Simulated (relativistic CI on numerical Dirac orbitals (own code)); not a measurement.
**Inner-shell lines of Lu LI**

Method of calculation: Dirac-Coulomb-Breit CI, orbitals from a KLI potential per configuration, QED by a radiative potential, unscaled Slater integrals (own radial code, finite nucleus).

Configuration list (outside the closed core 1s2 2s2 3s2 3p6): 2p6.3d3, 2p5.3d4, 2p5.3d3.4s. Levels of other configurations are missing.

The table holds the strongest lines. The upper levels have an inner-shell vacancy. Auger decay, open to those above the ionisation limit, is not computed, and radiative decays to configurations outside the model are missing too. Absolute energies can be off by a few tenths of a per cent, so close lines can change order. LS names give the leading component, which can be well under half, for lower levels too. Brackets number the levels in order of energy.

| λ (Å) | Upper | Lower | A (s⁻¹) | gA (s⁻¹) |
| --- | --- | --- | --- | --- |
| 1.55994 | 2p5.3d4 2G°_9/2 [131] | 2p6.3d3 2G_9/2 [17] | 1.28e+15 | 1.28e+16 |
| 1.55894 | 2p5.3d4 2F°_5/2 [34] | 2p6.3d3 4F_3/2 [1] | 1.74e+15 | 1.05e+16 |
| 1.55887 | 2p5.3d4 2H°_11/2 [111] | 2p6.3d3 2H_11/2 [12] | 1.66e+15 | 2.00e+16 |
| 1.55822 | 2p5.3d4 2H°_9/2 [108] | 2p6.3d3 4F_9/2 [9] | 1.58e+15 | 1.58e+16 |
| 1.55817 | 2p5.3d4 2G°_7/2 [73] | 2p6.3d3 2G_7/2 [5] | 1.73e+15 | 1.38e+16 |
| 1.55803 | 2p5.3d4 2D°_5/2 [88] | 2p6.3d3 2D_5/2 [7] | 1.74e+15 | 1.04e+16 |
| 1.55782 | 2p5.3d4 2H°_9/2 [76] | 2p6.3d3 2H_9/2 [4] | 1.86e+15 | 1.86e+16 |
| 1.5577 | 2p5.3d4 2D°_3/2 [35] | 2p6.3d3 4F_3/2 [1] | 1.96e+15 | 7.82e+15 |
| 1.55742 | 2p5.3d4 2F°_5/2 [118] | 2p6.3d3 2D_5/2 [13] | 1.42e+15 | 8.52e+15 |
| 1.55673 | 2p5.3d4 2G°_7/2 [113] | 2p6.3d3 4F_9/2 [9] | 1.22e+15 | 9.78e+15 |
| 1.55663 | 2p5.3d4 2D°_5/2 [124] | 2p6.3d3 2F_7/2 [15] | 1.62e+15 | 9.72e+15 |
| 1.55593 | 2p5.3d4 2G°_9/2 [122] | 2p6.3d3 2H_11/2 [12] | 1.95e+15 | 1.95e+16 |
| 1.55566 | 2p5.3d4 2F°_7/2 [133] | 2p6.3d3 2G_9/2 [17] | 2.05e+15 | 1.64e+16 |
| 1.37742 | 2p5.3d4 4F°_9/2 [181] | 2p6.3d3 2G_9/2 [17] | 9.39e+14 | 9.39e+15 |
| 1.37741 | 2p5.3d4 2H°_11/2 [161] | 2p6.3d3 2H_11/2 [12] | 1.31e+15 | 1.57e+16 |
| 1.37686 | 2p5.3d4 2H°_11/2 [182] | 2p6.3d3 2G_9/2 [17] | 1.14e+15 | 1.36e+16 |
| 1.37672 | 2p5.3d4 2G°_7/2 [158] | 2p6.3d3 4F_9/2 [9] | 1.03e+15 | 8.27e+15 |
| 1.37667 | 2p5.3d4 2F°_7/2 [193] | 2p6.3d3 2D_5/2 [19] | 1.05e+15 | 8.38e+15 |
| 1.37618 | 2p5.3d4 2F°_7/2 [144] | 2p6.3d3 2H_9/2 [4] | 1.30e+15 | 1.04e+16 |
| 1.37539 | 2p5.3d4 2G°_9/2 [166] | 2p6.3d3 2H_11/2 [12] | 8.49e+14 | 8.49e+15 |

The calculation behind this took 0.7 s (wall time) on one thread (processor not recorded).
